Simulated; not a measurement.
Ce(fmdH)3 (C3H9CeN6). The state is a doublet with charge 0. Geometry r2SCAN-D4/def2-SVP, basis def2-TZVP.

| run | HOMO (eV) | LUMO (eV) |
| --- | --- | --- |
| A | -2.81 | -1.07 |
| B | -5.41 | 0.26 |
| C | -2.61 | -1.95 |
| D | -2.71 | -1.38 |
| E | -5.38 | 0.38 |

In the def2 sets Ce takes a core potential; there is no spin–orbit coupling. With an open 4f shell the SCF may have ended on a state above the lowest.

HOMO and LUMO are taken over both spins.

**Question.** The runs used B97M-V, PBE, PBE0, r2SCAN, r2SCAN0. Estimate which is which.

**Answer.** A B97M-V (0 % exact exchange); B PBE0 (25 % exact exchange); C PBE (0 % exact exchange); D r2SCAN (0 % exact exchange); E r2SCAN0 (25 % exact exchange). Exact exchange lowers occupied and raises empty levels; among semilocal functionals meta-GGAs tend to open the gap a little, and such runs are hard to tell apart. The gap grows from 0.66 eV (PBE) to 5.77 eV (r2SCAN0).

Cost: 5 timed runs behind this (inputs of 19 atoms) took 1.9 to 10 min of wall time each (median 3.2 min), on 4 threads of Arm Neoverse V1. The hosts were shared, so the times are rough. The program was a development build.
